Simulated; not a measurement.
One composition, many first guesses: C2H5NSi, drawn as C[SiH2]C#N. Multiplicity 1 throughout.

Each start was first relaxed at a cheaper level, as named. Atoms are numbered as in the pre-relaxed start A:

```xyz
9

C     -1.2235     0.3059    -0.0368
Si     0.3702    -0.6519    -0.0411
C      1.7877     0.5319     0.1451
N      2.6550     1.2812     0.2613
H     -1.3426     0.8548     0.8992
H     -2.0702    -0.3758    -0.1465
H     -1.2477     1.0205    -0.8617
H      0.5999    -1.3707    -1.3163
H      0.4711    -1.5959     1.0966
```
Charge 0, spin multiplicity 1.

Level of theory: frozen-core MP2/def2-TZVP, restricted.

|  | start | first stationary point | final structure | point group | ΔE (kcal/mol) |
|---|---|---|---|---|---|
| A | every atom displaced at random, sigma 0.10 A; pre-relaxed with PBE0/def2-TZVP | minimum | same bonds | Cs | 0.0 |
| B | positions of C1 and Si2 exchanged; pre-relaxed with PBE0/def2-TZVP | minimum | N#CC[SiH3] | Cs | 14.0 |
| C | positions of C3 and N4 exchanged; pre-relaxed with PBE0/def2-TZVP | minimum | [C-]#[N+][SiH2]C | Cs | 6.8 |

ΔE is the electronic energy of the final structure above the lowest one found. Bonds are judged by distance (1.2 times the sum of covalent radii, 1.32 for bridging hydrogen, 1.5 where pieces are held stiffly; atoms across a flat four-ring of two O, N, S or halogen bridges, and doubly bridged s-block atoms, are not joined). A few starts can't show that the lowest structure is among them.
